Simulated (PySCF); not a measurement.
C₄H₁₆Ga₂N₂, singlet, geometry from GFN2-xTB (such geometries of metal compounds can be far from the true shape) (core potentials on Ga); DF-B3LYP/LANL2DZ in PySCF.

Here is a job for PySCF.
```python
from pyscf import gto, scf, dft

mol = gto.Mole()
mol.atom = '''
    Ga    1.48602766   -0.02870464    0.00277676
    Ga   -1.48602811    0.02870452   -0.00252355
    N     0.02735221    1.41668289    0.00722239
    H     0.04076898    2.03652069   -0.80235586
    H     0.03768029    2.02679436    0.82422060
    C     2.29678491   -0.04527347    1.85729481
    H     2.90717867   -0.93629458    2.02914745
    H     1.50838124   -0.03041697    2.61620418
    H     2.94112821    0.82134301    2.03000868
    C     2.28608292   -0.04324711   -1.85631290
    H     2.89525504   -0.93410565   -2.03310112
    H     2.92920581    0.82359563   -2.03223986
    H     1.49282297   -0.02755555   -2.61019969
    N    -0.02737561   -1.41668884    0.00583406
    H    -0.03788947   -2.03578903   -0.80435127
    H    -0.04063103   -2.02754412    0.82223400
    C    -2.30342741    0.04358567    1.84909087
    H    -2.94838423   -0.82318670    2.01870474
    H    -2.91443469    0.93445089    2.01956597
    H    -1.51774898    0.02803671    2.61080744
    C    -2.27941464    0.04494146   -1.86445493
    H    -2.92190140   -0.82173964   -2.04347534
    H    -1.48345757    0.02993521   -2.61550753
    H    -2.88795063    0.93596164   -2.04261408
'''
mol.basis = 'lanl2dz'
mol.ecp = {'Ga': 'lanl2dz'}
mol.verbose = 4
mol.build()

mf = dft.RKS(mol)
mf.xc = 'b3lyp'
mf = mf.density_fit(auxbasis='def2-universal-jkfit')
mf.kernel()
mf.analyze()
```

What the program printed (banner, timings and long lists left out):

```
PySCF version 2.14.0

[INPUT] verbose = 4
[INPUT] num. atoms = 24
[INPUT] num. electrons = 60
[INPUT] charge = 0
[INPUT] spin (= nelec alpha-beta = 2S) = 0
[INPUT] symmetry False subgroup None
[INPUT] Mole.unit = angstrom
[INPUT] Symbol           X                Y                Z      unit          X                Y                Z       unit  Magmom
[...]
nuclear repulsion = 287.534628848142
number of shells = 70
number of NR pGTOs = 238
number of NR cGTOs = 102
basis = lanl2dz
ecp = {'Ga': 'lanl2dz'}

******** <class 'pyscf.df.df_jk.DFRKS'> ********
method = DFRKS
initial guess = minao
damping factor = 0
level_shift factor = 0
DIIS = <class 'pyscf.scf.diis.CDIIS'>
diis_start_cycle = 1
diis_space = 8
diis_damp = 0
SCF conv_tol = 1e-09
SCF conv_tol_grad = None
SCF max_cycles = 50
direct_scf = False
XC library pyscf.dft.libxc version 7.1.2
    S. Lehtola, C. Steigemann, M. J. T. Oliveira, and M. A. L. Marques,  SoftwareX 7, 1–5 (2018)
XC functionals = b3lyp
    P. J. Stephens, F. J. Devlin, C. F. Chabalowski, and M. J. Frisch,  J. Phys. Chem. 98, 11623 (1994)
radial grids:
    Treutler-Ahlrichs [JCP 102, 346 (1995); DOI:10.1063/1.469408] (M4) radial grids

becke partition: Becke, JCP 88, 2547 (1988); DOI:10.1063/1.454033
pruning grids: <function nwchem_prune>
grids dens level: 3
symmetrized grids: False
atomic radii adjust function: <function treutler_atomic_radii_adjust>
small_rho_cutoff = 0
Set gradient conv threshold to 3.16228e-05
Initial guess from minao.
tot grids = 283016
******** <class 'pyscf.df.df.DF'> ********
auxbasis = def2-universal-jkfit
init E= -255.204250917047
[...]
cycle= 1 E= -275.531397224053  delta_E= -20.3  |g|= 0.977  |ddm|= 4.66
[...]
cycle= 2 E= -275.430106820711  delta_E= 0.101  |g|= 1.19  |ddm|= 2.08
[...]
cycle= 3 E= -275.818207715602  delta_E= -0.388  |g|= 0.107  |ddm|= 1.05
[...]
cycle= 4 E= -275.821216384531  delta_E= -0.00301  |g|= 0.0457  |ddm|= 0.19
[...]
cycle= 5 E= -275.821734956848  delta_E= -0.000519  |g|= 0.00725  |ddm|= 0.0446
[...]
cycle= 6 E= -275.821753531909  delta_E= -1.86e-05  |g|= 0.000382  |ddm|= 0.013
[...]
cycle= 7 E= -275.82175357482  delta_E= -4.29e-08  |g|= 6.47e-05  |ddm|= 0.000676
[...]
cycle= 8 E= -275.821753576691  delta_E= -1.87e-09  |g|= 9.23e-06  |ddm|= 0.000173
[...]
cycle= 9 E= -275.821753576725  delta_E= -3.39e-11  |g|= 2.17e-06  |ddm|= 2.13e-05
[...]
Extra cycle  E= -275.821753576725  delta_E= 3.41e-13  |g|= 2.97e-06  |ddm|= 5.29e-06
converged SCF energy = -275.821753576725
**** SCF Summaries ****
Total Energy =                        -275.821753576724518
Nuclear Repulsion Energy =             287.534628848142120
One-electron Energy =                 -941.597407956880033
Two-electron Energy =                  378.241025532013396
Two-electron Coulomb Energy =          421.331071608984871
DFT Exchange-Correlation Energy =      -43.090046076971490
HOMO-LUMO gap [eV] =                     7.576462147004248
**** MO energy ****
[...]
Dipole moment(X, Y, Z, Debye): -0.00003, -0.00001,  0.01580
```
